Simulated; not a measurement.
The numbers below are computed, except where a source is named.
Problem. Species: Np+. Configuration: [Rn] 5f4 6d1 7s1. Code: a radial shooting solver on a logarithmic mesh with Libxc functionals. Model: scalar-relativistic Kohn-Sham, BLYP, spin-polarised, spherical densities, finite nucleus; open shells are filled with parallel spins first (spin-orbit coupling, left out, can overturn this in heavy ions); Fermi nuclear charge, rms radius 5.7436 fm. Some entries of the table are withheld. Estimate them.

orbital  occ.  eigenvalue (eV)  <1/r> (bohr^-1)
1s up       1        -119040.2            125.0
1s down     1        -119040.2            125.0
2s up       1        -22358.52            29.47
2s down     1        -22358.49            29.47
2p up       3        -18520.84            24.49
2p down     3        -18520.81            24.49
3s up       1        -5670.892            10.86
3s down     1        -5670.508            10.86
3p up       3        -4607.814            9.458
3p down     3        -4607.414            9.459
3d up       5        -3697.240            8.765
3d down     5        -3696.922            8.765
4s up       1        -1459.364            4.743
4s down     1        -1459.095            4.742
4p up       3        -1112.025            4.163
4p down     3        -1111.798            4.163
4d up       5        -766.6744            3.760
4d down     5        -766.4243            3.760
4f up       7        -402.5843            3.418
4f down     7        -402.1987            3.418
5s up       1        -331.6726            2.145
5s down     1        -330.3697            2.150
5p up       3        -223.7555            1.848
5p down     3        -222.0441            1.853
5d up       5        -111.2407            1.535
5d down     5        -109.1124            1.540
6s up       1         -56.6483           0.9198
6s down     1         -54.3276           0.9154
6p up       3         -30.6329           0.7288
6p down     3         -28.6537           0.7219
5f up       4         -10.9959           0.9651
7s up       1          -9.8010           0.3428
5f down     0          -8.7082           0.9542
6d up       1          -8.2627           0.4408
6d down     0          -6.9103           0.4249
7p up       0              (1)              (2)

Solution. 
(1) 7p up eigenvalue (eV): -5.5484
(2) 7p up <1/r> (bohr^-1): 0.2553

Timing: the run behind this needed 0.41 s of wall time on one thread (processor not recorded).
